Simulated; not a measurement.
Program: an electronic-structure code.

input.yaml

```yaml
crystal:
  periodic: [false, false, false]
  atoms:
    - { symbol: O, position_ang: [-1.668024, 0.268437, -1.262363] }
    - { symbol: Si, position_ang: [-0.693332, 0.938631, -0.06286] }
    - { symbol: Ge, position_ang: [0.502469, -0.897836, 0.889813] }
    - { symbol: S, position_ang: [1.919044, -1.74602, -0.651744] }
    - { symbol: H, position_ang: [-2.164941, 0.907665, -1.802533] }
    - { symbol: H, position_ang: [-1.500083, 1.660943, 0.992575] }
    - { symbol: H, position_ang: [0.303122, 1.930405, -0.620363] }
    - { symbol: H, position_ang: [-0.42263, -2.089385, 1.247214] }
    - { symbol: H, position_ang: [1.287126, -0.476908, 2.169283] }
    - { symbol: H, position_ang: [2.52025, -0.547032, -0.89612] }
basis:
  gaussian: { orbitals: def2-SVP }
hamiltonian:
  xc: pbe
  dispersion: d4
neb:
  order_check: false
  images: 3
  f_tol: 0.05
  max_iterations: 8
  climbing: true
  final_atoms:
    - { symbol: O, position: [-1.89171578, 0.5244841, -1.28509115] }
    - { symbol: Si, position: [-0.79031431, 0.90822907, -0.05022929] }
    - { symbol: Ge, position: [-0.45287714, -1.02304726, 1.42389744] }
    - { symbol: S, position: [1.22613403, -1.83523286, -0.34676522] }
    - { symbol: H, position: [-2.15824644, 1.28713768, -1.828487] }
    - { symbol: H, position: [-1.30233238, 2.07116963, 0.78429897] }
    - { symbol: H, position: [0.50701546, 1.42214528, -0.67408831] }
    - { symbol: H, position: [2.1408793, -2.48604921, 0.43098251] }
    - { symbol: H, position: [0.74432344, -0.15283959, 2.08325117] }
    - { symbol: H, position: [2.06013483, -0.76709685, -0.53486712] }
  initial_path: idpp
```

Launched with:

```bash
$ dft run input.yaml --threads 2 --pin off --max-ram 3072MiB --backend cpu --events-out ev --progress --plain --runs-dir out
```

What does the program answer?

The input was rejected before any iteration.

```
Error: 10 input errors — fix all and re-run
  1. invalid value for `neb.final_atoms`: atom 0 takes position alone, and under basis.gaussian position_ang alone
  2. invalid value for `neb.final_atoms`: atom 1 takes position alone, and under basis.gaussian position_ang alone
  3. invalid value for `neb.final_atoms`: atom 2 takes position alone, and under basis.gaussian position_ang alone
  4. invalid value for `neb.final_atoms`: atom 3 takes position alone, and under basis.gaussian position_ang alone
  5. invalid value for `neb.final_atoms`: atom 4 takes position alone, and under basis.gaussian position_ang alone
  6. invalid value for `neb.final_atoms`: atom 5 takes position alone, and under basis.gaussian position_ang alone
  7. invalid value for `neb.final_atoms`: atom 6 takes position alone, and under basis.gaussian position_ang alone
  8. invalid value for `neb.final_atoms`: atom 7 takes position alone, and under basis.gaussian position_ang alone
  9. invalid value for `neb.final_atoms`: atom 8 takes position alone, and under basis.gaussian position_ang alone
 10. invalid value for `neb.final_atoms`: atom 9 takes position alone, and under basis.gaussian position_ang alone
```

Cost: the PBE-D4/def2-SVP path search behind this (10 atoms in its input) lasted 0.02 s of wall time on 2 threads of Intel Xeon 6975P-C (Granite Rapids). The host was shared with other jobs. The program was a development build.
